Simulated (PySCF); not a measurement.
Isomers of C4H9NO2Si2.

All values: PBE0/pcSseg-1 (PySCF) at GFN2-xTB geometries, gas phase, one conformer each.

(1) Rank by the highest IAO charge on any atom, highest value first.
A. `[CH3:1]/[N:2]=[CH:3]\[C@H:4]1[SiH2:5][O:6][SiH2:7][C:8]1=[O:9]` with N2–C3–C4–Si5 90°, C3–C4–Si5–O6 91°, C4–Si5–O6–Si7 10°, Si5–O6–Si7–C8 5°, O6–Si7–C8–O9 151°
B. `[CH2:1]=[CH:2][O:3][Si@:4]([OH:5])([SiH3:6])[CH2:7][C:8]#[N:9]` with C1–C2–O3–Si4 -7°, C2–O3–Si4–O5 61°, O3–Si4–O5–H 63°, O3–Si4–C7–C8 -87°
C. `[SiH3:1][O:2][CH2:3][c:4]1[cH:5][n:6][o:7][c:8]1[SiH3:9]` with Si1–O2–C3–C4 -174°, O2–C3–C4–C5 176°
D. `[CH2:1]=[CH:2][C@@H:3]([O:4][SiH3:5])[O:6][SiH2:7][C:8]#[N:9]` with C1–C2–C3–O4 117°, C2–C3–O4–Si5 -65°, C2–C3–O6–Si7 -103°, C3–O6–Si7–C8 54°
E. `[OH:1][Si@H:2]([O:3][SiH3:4])[n:5]1[cH:6][cH:7][cH:8][cH:9]1` with H–O1–Si2–O3 -48°, O1–Si2–O3–Si4 -110°, O1–Si2–N5–C6 -28°

(2) Rank by the highest Hirshfeld charge on any atom, highest value first.
A. `[CH2:1]=[CH:2][C@@H:3]([O:4][SiH3:5])[O:6][SiH2:7][C:8]#[N:9]` with C1–C2–C3–O4 117°, C2–C3–O4–Si5 -65°, C2–C3–O6–Si7 -103°, C3–O6–Si7–C8 54°
B. `[SiH3:1][O:2][CH2:3][c:4]1[cH:5][n:6][o:7][c:8]1[SiH3:9]` with Si1–O2–C3–C4 -174°, O2–C3–C4–C5 176°
C. `[OH:1][Si@H:2]([O:3][SiH3:4])[n:5]1[cH:6][cH:7][cH:8][cH:9]1` with H–O1–Si2–O3 -48°, O1–Si2–O3–Si4 -110°, O1–Si2–N5–C6 -28°
D. `[CH3:1]/[N:2]=[CH:3]\[C@H:4]1[SiH2:5][O:6][SiH2:7][C:8]1=[O:9]` with N2–C3–C4–Si5 90°, C3–C4–Si5–O6 91°, C4–Si5–O6–Si7 10°, Si5–O6–Si7–C8 5°, O6–Si7–C8–O9 151°

(3) Rank by the lowest IAO charge on any atom, lowest value first.
A. `[CH2:1]=[CH:2][O:3][Si@:4]([OH:5])([SiH3:6])[CH2:7][C:8]#[N:9]` with C1–C2–O3–Si4 -7°, C2–O3–Si4–O5 61°, O3–Si4–O5–H 63°, O3–Si4–C7–C8 -87°
B. `[OH:1][Si@H:2]([O:3][SiH3:4])[n:5]1[cH:6][cH:7][cH:8][cH:9]1` with H–O1–Si2–O3 -48°, O1–Si2–O3–Si4 -110°, O1–Si2–N5–C6 -28°
C. `[CH2:1]=[CH:2][C@@H:3]([O:4][SiH3:5])[O:6][SiH2:7][C:8]#[N:9]` with C1–C2–C3–O4 117°, C2–C3–O4–Si5 -65°, C2–C3–O6–Si7 -103°, C3–O6–Si7–C8 54°

## Answers

(1) E (+1.436 e), B (+1.208 e), A (+1.018 e), D (+0.998 e), C (+0.871 e).

(2) C (+0.510 e), A (+0.434 e), D (+0.418 e), B (+0.393 e).

(3) B (-0.890 e), A (-0.782 e), C (-0.638 e).

All values together:

```tsv
SMILES	μ (D)	HOMO (eV)	LUMO (eV)	lowest IAO charge (e)	highest IAO charge (e)	lowest Hirshfeld charge (e)	highest Hirshfeld charge (e)
C/N=C\[C@H]1[SiH2]O[SiH2]C1=O	1.90	-6.93	-1.66	-0.893 (O)	+1.018 (Si)	-0.316 (O)	+0.418 (Si)
O[Si@H](O[SiH3])n1cccc1	2.57	-6.14	0.15	-0.890 (O)	+1.436 (Si)	-0.303 (O)	+0.510 (Si)
C=CO[Si@](O)([SiH3])CC#N	3.11	-7.34	-0.38	-0.782 (O)	+1.208 (Si)	-0.297 (O)	+0.427 (Si)
C=C[C@@H](O[SiH3])O[SiH2]C#N	3.37	-8.28	-0.67	-0.638 (O)	+0.998 (Si)	-0.216 (O)	+0.434 (Si)
[SiH3]OCc1cnoc1[SiH3]	4.24	-7.41	-0.62	-0.633 (O)	+0.871 (Si)	-0.190 (O)	+0.393 (Si)
```

Conformers: `[CH3:1]/[N:2]=[CH:3]\[C@H:4]1[SiH2:5][O:6][SiH2:7][C:8]1=[O:9]` with N2–C3–C4–Si5 90°, C3–C4–Si5–O6 91°, C4–Si5–O6–Si7 10°, Si5–O6–Si7–C8 5°, O6–Si7–C8–O9 151°; `[OH:1][Si@H:2]([O:3][SiH3:4])[n:5]1[cH:6][cH:7][cH:8][cH:9]1` with H–O1–Si2–O3 -48°, O1–Si2–O3–Si4 -110°, O1–Si2–N5–C6 -28°; `[CH2:1]=[CH:2][O:3][Si@:4]([OH:5])([SiH3:6])[CH2:7][C:8]#[N:9]` with C1–C2–O3–Si4 -7°, C2–O3–Si4–O5 61°, O3–Si4–O5–H 63°, O3–Si4–C7–C8 -87°; `[CH2:1]=[CH:2][C@@H:3]([O:4][SiH3:5])[O:6][SiH2:7][C:8]#[N:9]` with C1–C2–C3–O4 117°, C2–C3–O4–Si5 -65°, C2–C3–O6–Si7 -103°, C3–O6–Si7–C8 54°; `[SiH3:1][O:2][CH2:3][c:4]1[cH:5][n:6][o:7][c:8]1[SiH3:9]` with Si1–O2–C3–C4 -174°, O2–C3–C4–C5 176°.

Time and hardware: 5 timed runs behind this (PBE0/pcSseg-1 NMR shielding; inputs of 18 atoms) took 30 to 79 s of wall time each (median 68 s), on one thread of various Arm Neoverse and Intel Xeon processors. The hosts were shared with other jobs.
